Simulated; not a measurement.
## Molecular dynamics of C$_{4}$H$_{10}$OSi

input.yaml

```yaml
crystal:
  periodic: [false, false, false]
  atoms:
    - { symbol: C, position_ang: [0.581764, 0.112353, 1.98015] }
    - { symbol: C, position_ang: [0.722009, 0.334614, 0.386583] }
    - { symbol: C, position_ang: [0.737323, -1.071782, -0.434215] }
    - { symbol: C, position_ang: [-0.183851, -0.697001, -1.675135] }
    - { symbol: Si, position_ang: [-0.749788, 0.882823, -0.681338] }
    - { symbol: O, position_ang: [-2.400501, 0.786884, -0.137185] }
    - { symbol: H, position_ang: [1.236592, -0.703362, 2.403883] }
    - { symbol: H, position_ang: [-0.447072, -0.161222, 2.33179] }
    - { symbol: H, position_ang: [0.808087, 1.109989, 2.449193] }
    - { symbol: H, position_ang: [1.606602, 0.954313, 0.184314] }
    - { symbol: H, position_ang: [0.261348, -1.921792, 0.185135] }
    - { symbol: H, position_ang: [1.748178, -1.47173, -0.629563] }
    - { symbol: H, position_ang: [0.242587, -0.517182, -2.660404] }
    - { symbol: H, position_ang: [-1.00548, -1.419479, -1.819881] }
    - { symbol: H, position_ang: [-0.463437, 2.192877, -1.188921] }
    - { symbol: H, position_ang: [-2.51348, 1.80644, 0.0217] }
basis:
  gaussian: { orbitals: STO-3G }
hamiltonian:
  xc: blyp
md:
  timestep: 0.5
  n_steps: 216
  ensemble: nvt_nose_hoover
  temperature: 100.0
  initial_velocities: maxwell_boltzmann
  seed: 637522
```

Run as:

```bash
$ dft run input.yaml --threads 1 --pin off --max-ram 2048MiB --backend cpu --events-out ev --progress --plain --runs-dir out
```

It goes on from the last frame of an earlier run, with new velocities.

Output, in part (one step line in 8, the closing report, with atoms numbered from 0):

```
md step     0: t =     0.00 fs  T =   100.0 K  F+E_penalty+E_count = -14059.85694305 eV  E_kin = 0.180964 eV  conserved = -14059.67597905 eV  (23 SCF iters)
md step     8: t =     4.00 fs  T =   191.2 K  F+E_penalty+E_count = -14060.02305834 eV  E_kin = 0.345992 eV  conserved = -14059.67699156 eV  (25 SCF iters)
md step    16: t =     8.00 fs  T =   234.0 K  F+E_penalty+E_count = -14060.10166822 eV  E_kin = 0.423402 eV  conserved = -14059.67704944 eV  (26 SCF iters)
md step    24: t =    12.00 fs  T =   143.0 K  F+E_penalty+E_count = -14059.93829023 eV  E_kin = 0.258703 eV  conserved = -14059.67611951 eV  (26 SCF iters)
md step    32: t =    16.00 fs  T =   163.5 K  F+E_penalty+E_count = -14059.97804831 eV  E_kin = 0.295809 eV  conserved = -14059.67653191 eV  (26 SCF iters)
md step    40: t =    20.00 fs  T =   194.4 K  F+E_penalty+E_count = -14060.03783907 eV  E_kin = 0.351792 eV  conserved = -14059.67671993 eV  (26 SCF iters)
md step    48: t =    24.00 fs  T =   179.0 K  F+E_penalty+E_count = -14060.01453806 eV  E_kin = 0.323835 eV  conserved = -14059.67684441 eV  (26 SCF iters)
md step    56: t =    28.00 fs  T =   139.2 K  F+E_penalty+E_count = -14059.94664256 eV  E_kin = 0.251955 eV  conserved = -14059.67632859 eV  (26 SCF iters)
md step    64: t =    32.00 fs  T =   179.3 K  F+E_penalty+E_count = -14060.02445278 eV  E_kin = 0.324494 eV  conserved = -14059.67653120 eV  (26 SCF iters)
md step    72: t =    36.00 fs  T =   227.3 K  F+E_penalty+E_count = -14060.11962784 eV  E_kin = 0.411365 eV  conserved = -14059.67716850 eV  (26 SCF iters)
md step    80: t =    40.00 fs  T =   136.4 K  F+E_penalty+E_count = -14059.96250188 eV  E_kin = 0.246867 eV  conserved = -14059.67648662 eV  (26 SCF iters)
md step    88: t =    44.00 fs  T =   140.3 K  F+E_penalty+E_count = -14059.97521643 eV  E_kin = 0.253878 eV  conserved = -14059.67665200 eV  (26 SCF iters)
md step    96: t =    48.00 fs  T =   170.5 K  F+E_penalty+E_count = -14060.03804877 eV  E_kin = 0.308595 eV  conserved = -14059.67675649 eV  (24 SCF iters)
md step   104: t =    52.00 fs  T =   113.0 K  F+E_penalty+E_count = -14059.94111643 eV  E_kin = 0.204517 eV  conserved = -14059.67645366 eV  (26 SCF iters)
md step   112: t =    56.00 fs  T =   159.4 K  F+E_penalty+E_count = -14060.03200851 eV  E_kin = 0.288434 eV  conserved = -14059.67720782 eV  (26 SCF iters)
md step   120: t =    60.00 fs  T =   182.6 K  F+E_penalty+E_count = -14060.08271950 eV  E_kin = 0.330420 eV  conserved = -14059.67698366 eV  (26 SCF iters)
md step   128: t =    64.00 fs  T =   172.2 K  F+E_penalty+E_count = -14060.07355185 eV  E_kin = 0.311707 eV  conserved = -14059.67681963 eV  (26 SCF iters)
md step   136: t =    68.00 fs  T =   100.6 K  F+E_penalty+E_count = -14059.95189792 eV  E_kin = 0.181971 eV  conserved = -14059.67647761 eV  (20 SCF iters)
md step   144: t =    72.00 fs  T =    75.4 K  F+E_penalty+E_count = -14059.91091128 eV  E_kin = 0.136424 eV  conserved = -14059.67664918 eV  (21 SCF iters)
md step   152: t =    76.00 fs  T =   172.6 K  F+E_penalty+E_count = -14060.09322917 eV  E_kin = 0.312266 eV  conserved = -14059.67753972 eV  (26 SCF iters)
md step   160: t =    80.00 fs  T =   148.2 K  F+E_penalty+E_count = -14060.05673783 eV  E_kin = 0.268105 eV  conserved = -14059.67688779 eV  (26 SCF iters)
md step   168: t =    84.00 fs  T =   127.4 K  F+E_penalty+E_count = -14060.02514140 eV  E_kin = 0.230521 eV  conserved = -14059.67661600 eV  (20 SCF iters)
md step   176: t =    88.00 fs  T =   153.2 K  F+E_penalty+E_count = -14060.07900816 eV  E_kin = 0.277157 eV  conserved = -14059.67692972 eV  (26 SCF iters)
md step   184: t =    92.00 fs  T =   129.5 K  F+E_penalty+E_count = -14060.04299073 eV  E_kin = 0.234359 eV  conserved = -14059.67719728 eV  (26 SCF iters)
md step   192: t =    96.00 fs  T =   120.8 K  F+E_penalty+E_count = -14060.03190950 eV  E_kin = 0.218526 eV  conserved = -14059.67732040 eV  (26 SCF iters)
md step   200: t =   100.00 fs  T =   101.7 K  F+E_penalty+E_count = -14060.00111256 eV  E_kin = 0.184027 eV  conserved = -14059.67657737 eV  (20 SCF iters)
md step   208: t =   104.00 fs  T =   157.4 K  F+E_penalty+E_count = -14060.10699298 eV  E_kin = 0.284871 eV  conserved = -14059.67689541 eV  (25 SCF iters)
md step   216: t =   108.00 fs  T =   164.5 K  F+E_penalty+E_count = -14060.12650336 eV  E_kin = 0.297672 eV  conserved = -14059.67729133 eV  (24 SCF iters)
Total energy: -14060.12680465 eV, -516.7001297745 hartree
Atom 0 at     0.476033     0.156720     1.945089 Å, force    -0.383663     0.811979    -0.395662 eV/Å
Atom 1 at     0.673668     0.298302     0.392874 Å, force     0.841805    -1.009358     0.130328 eV/Å
Atom 2 at     0.733843    -1.105627    -0.441442 Å, force    -1.202263     0.749736     0.747627 eV/Å
Atom 3 at    -0.201339    -0.675112    -1.662935 Å, force    -0.737792    -0.093070    -0.506845 eV/Å
Atom 4 at    -0.730561     0.899157    -0.728426 Å, force     0.509565    -0.934197     0.348608 eV/Å
Atom 5 at    -2.291963     0.746992    -0.021817 Å, force    -0.336712     0.483379    -0.067532 eV/Å
Atom 6 at     1.307184    -0.356217     2.433392 Å, force     0.508546    -0.543240     0.190964 eV/Å
Atom 7 at    -0.478070    -0.355849     2.211351 Å, force     0.217863     0.097468    -0.127497 eV/Å
Atom 8 at     0.459517     1.182468     2.370899 Å, force    -0.204738    -0.038575     0.197358 eV/Å
Atom 9 at     1.635579     0.836394     0.180234 Å, force    -0.388312    -0.006640     0.256897 eV/Å
Atom 10 at     0.238800    -1.924203     0.148813 Å, force     0.318202     0.275997    -0.294710 eV/Å
Atom 11 at     1.753512    -1.400114    -0.693369 Å, force     0.651437    -0.340405    -0.309793 eV/Å
Atom 12 at     0.333405    -0.420816    -2.608008 Å, force     0.049980    -0.407266     0.246514 eV/Å
Atom 13 at    -1.021706    -1.415635    -1.881305 Å, force     0.612083     0.381237    -0.012506 eV/Å
Atom 14 at    -0.412587     2.193834    -1.261301 Å, force    -0.184919     0.732057    -0.531581 eV/Å
Atom 15 at    -2.514403     1.753532     0.140975 Å, force    -0.271083    -0.159100     0.127830 eV/Å
Dipole moment:    -0.069557     0.333202    -0.085885 e Å
```

All steps were run. The conserved energy stayed within 0.11 meV per atom of its start (net change -0.082 meV per atom), so the integration is sound. The mean temperature of the second half is 40 % above the set value. A run of 0.11 ps of so small a system gives no equilibrium averages. Limits of this set-up: minimal basis.

The same pairs are bonded in the first frame and the last. Pairs count as bonded within 1.25 times the sum of covalent radii (0.12 Å more for H–H).

Last frame:

```xyz
16
Properties=species:S:1:pos:R:3
C 0.476 0.157 1.945
C 0.674 0.298 0.393
C 0.734 -1.106 -0.441
C -0.201 -0.675 -1.663
Si -0.731 0.899 -0.728
O -2.292 0.747 -0.022
H 1.307 -0.356 2.433
H -0.478 -0.356 2.211
H 0.460 1.183 2.371
H 1.636 0.836 0.180
H 0.239 -1.924 0.149
H 1.754 -1.400 -0.693
H 0.333 -0.421 -2.608
H -1.022 -1.416 -1.881
H -0.413 2.194 -1.261
H -2.514 1.754 0.141
```

Time of the run: 13 min on 1 thread of Arm Neoverse V1 (shared host), peak memory 0.1 GiB.
